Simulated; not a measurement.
Ga I, configuration [Ar] 3d10 4s2 4p1.

Calculated with a radial shooting solver on a logarithmic mesh with Libxc functionals: scalar-relativistic Kohn-Sham, r2SCAN, spin-polarised, spherical densities, finite nucleus; open shells are filled with parallel spins first; meta-GGA in the generalised Kohn-Sham scheme; Fermi nuclear charge, rms radius 3.9973 fm.

Energy parts (eV):
total: -52905.758
kinetic: 53806.283
electron-nucleus: -127500.954
Hartree: 22850.974
exchange-correlation: -2062.061

Orbitals (lengths in bohr, moments of r in powers of bohr; <r^-3> diverges for s and p1/2; r(90%) holds 90 % of the orbital's charge):
orbital  occ.  eigenvalue (eV)       <r^4>     <r^2>  <r^-3>  r(90%)
1s up       1        -10259.66  0.00002607  0.003180       -  0.0869
1s down     1        -10259.63  0.00002607  0.003180       -  0.0869
2s down     1        -1273.811    0.005419   0.05583       -   0.337
2s up       1        -1273.801    0.005420   0.05583       -   0.337
2p up       3        -1106.912    0.004010   0.04457   891.2   0.311
2p down     3        -1106.900    0.004010   0.04457   891.1   0.311
3s up       1        -152.7601      0.3880    0.4892       -   0.974
3s down     1        -152.7523      0.3880    0.4892       -   0.975
3p up       3        -101.7861      0.5183    0.5432   117.2    1.05
3p down     3        -101.7745      0.5174    0.5431   117.2    1.05
3d up       5         -19.6366       2.065    0.8629   11.63    1.39
3d down     5         -19.5818       1.961    0.8502   11.68    1.39
4s up       1          -9.6161       75.92     6.620       -    3.65
4s down     1          -8.7303       68.38     6.300       -    3.55
4p up       1          -2.9597       326.0     13.03   3.872    5.22
4p down     0          -1.5846       199.6     10.53   4.757    4.62

The highest occupied level is 4p up at -2.960 eV. The density falls to 0.001 e/bohr^3 at r = 4.41 bohr. The spin density at the nucleus is -0.7550 e/bohr^3 (1s -0.0592, 2s 0.0424, 3s 0.0476, 4s -0.7858).

The calculation behind this took 0.2 s of wall time on one thread (processor not recorded).
